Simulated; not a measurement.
The gradient vanishes at this geometry of CH2ClSi (charge +1).

```xyz
5

Si     0.8363     0.0428     0.4417
Cl     2.6598    -0.3906    -0.1609
C     -0.7834     0.0334    -0.1973
H     -1.4656    -0.7107     0.2469
H     -1.2472     1.0252    -0.3304
```
Charge +1, spin multiplicity 1.

**Question.** Is this stationary point a minimum or a saddle point for PBE/def2-TZVP, restricted? Give the evidence from the Hessian.

**Answer.** Minimum. Vibrational wavenumbers (cm⁻¹): 154, 240, 556, 684, 763, 891 (the lowest ones).
